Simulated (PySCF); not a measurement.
C4H7BO, SMILES CB1CC=CO1.

Geometry optimised at PBE0-D3(BJ)/def2-SVP. This is a generated structure with no PubChem entry under its InChIKey; it may be hypothetical. The values are those of a single conformer.

Two levels are set side by side: PBE/def2-TZVP (PySCF) and M06-2X/def2-TZVP (PySCF). Same geometry, gas phase. Differences are taken from unrounded values.

```
quantity                       PBE
---------------------------  -----
orbital gap (eV)              4.55
highest occupied level (eV)  -5.64
lowest empty level (eV)      -1.09
dipole moment (D)             0.97
mean polarisability (bohr³)   62.4
```

Question: These are the PBE values. What does M06-2X give? (The exact figures need the calculation; the answer reports its results.)

Answer: 
| quantity | M06-2X | PBE minus M06-2X |
|---|---|---|
| orbital gap (eV) | 8.83 | -4.28 |
| highest occupied level (eV) | -7.98 | 2.34 |
| lowest empty level (eV) | 0.85 | -1.94 |
| dipole moment (D) | 1.03 | -0.06 |
| mean polarisability (bohr³) | 59.5 | 3.0 |

Without exact exchange PBE keeps part of each electron's self-repulsion, which lifts occupied levels and narrows the gap. Loosely held outer electrons make PBE densities more polarisable. Differences between two approximate levels are no errors against the true value.

Rough cost on one machine, each run with all the roots and properties that it gave: M06-2X against PBE about 3 times.
